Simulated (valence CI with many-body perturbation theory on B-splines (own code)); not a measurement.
**Valence orbitals of Og III**

Level of theory: relativistic CI+MBPT: six valence electrons over a frozen Dirac-Fock core [Rn] 5f14 6d10, a basis of 9 s, 9 p, 8 d, 6 f, 3 g, 1 h functions for each j, with the one-electron correlation potential Σ1, the two-electron term Σ2, the three-electron term Σ3, Breit, model QED; selected CI, second order for the rest, scaled by the run's own slope (own B-spline code, finite nucleus).

No measured spectrum was set against this ion. As an estimate, levels hold to about 250 cm⁻¹ or 0.2 % of their energy and the worst to 1 %, as in measured heavy ions of charge 2 to 7. Among the levels kept, up to 490 cm⁻¹ of a level comes from second order outside the variational space, and about a tenth of that is noise between levels of different J, which matters for small intervals. The start configuration was taken from a lighter ion of the sequence.

These are the spectroscopic orbitals of the CI (the correlating ones are not listed), shaped by the core and the other valence electrons. h is the expectation value of the core's Dirac-Fock operator, without the valence repulsion; Σ1 is computed up to l = 3 at one energy for each symmetry, that of its lowest orbital but kept below the first core excitation, so for empty shells it is not the orbital's own correlation shift; Breit and QED include the response of the core.

```tsv
Orbital	h (hartree)	Σ1 (cm⁻¹)	Breit (cm⁻¹)	QED (cm⁻¹)	⟨r⟩ (bohr)
7s1/2	-3.8368	-17244	905	959	1.822
8s1/2	-1.8524	-2834	194	187	4.096
9s1/2	-1.0592	-848	61.2	59.8	7.621
10s1/2	-0.69484	-396	29.6	28.8	12.04
7p1/2	-3.2489	-14774	1305	180	2.047
8p1/2	-1.5761	-2013	223	28.6	4.835
9p1/2	-0.93901	-730	83.6	11.2	8.638
10p1/2	-0.62892	-362	42.9	5.7	13.38
7p3/2	-2.6029	-8338	197	104	2.677
8p3/2	-1.3516	-1610	49.4	25.2	5.746
9p3/2	-0.83467	-632	28.9	10.6	9.818
10p3/2	-0.57224	-328	15.5	5.7	14.78
7d3/2	-1.8351	-2635	50.1	-10.0	3.870
8d3/2	-1.0199	-766	17.8	-3.5	7.747
9d3/2	-0.66802	-366	9.2	-1.8	12.47
7d5/2	-1.7748	-2225	14.7	-3.6	4.019
8d5/2	-0.99251	-655	5.3	-1.2	7.960
9d5/2	-0.65359	-317	3.2	-0.6	12.73
6f5/2	-1.7501	-3645	-48.2	-13.2	3.905
7f5/2	-1.02	-1478	-23.4	-7.0	8.069
6f7/2	-1.737	-3214	-60.8	-10.1	3.941
7f7/2	-1.0089	-1270	-30.0	-5.3	8.144
5g7/2	-0.78862		-0.1	0.0	9.070
5g9/2	-0.78951		-0.1	0.0	9.060
```

Among the shells of the start configuration 7s2 7p4, Σ1 is largest in size for 7s1/2, where it is 2.0 % of h.

Lowest root of each symmetry, sizes in configuration state functions:

```
J  Parity  Roots  Reference  Variational  Second order  Change by selected CI (cm⁻¹)  Change by second order (cm⁻¹)
0    even      3         32        42684       2560615                        -14908                           -162
1    even      5         69        97995       6543979                        -14796                           -290
2    even      7         92       106850       6098928                        -13129                           -199
3    even      4         70        93111      11568535                        -14228                           -322
4    even      3         47        85658      12005014                        -14540                           -376
5    even      2         20        64898      12835680                        -14526                           -283
0     odd      2         15        35106       3740099                        -15178                           -195
1     odd      4         40        92772       4951262                        -14873                           -188
2     odd      5         47       103405       9225778                        -14193                           -243
3     odd      3         39        88098      12992871                        -14971                           -313
4     odd      2         25        68935      11735667                        -14229                           -251
```

The run behind this needed 21 min on one thread of Intel Xeon at 2.3 GHz. The host was shared, so the time is rough.
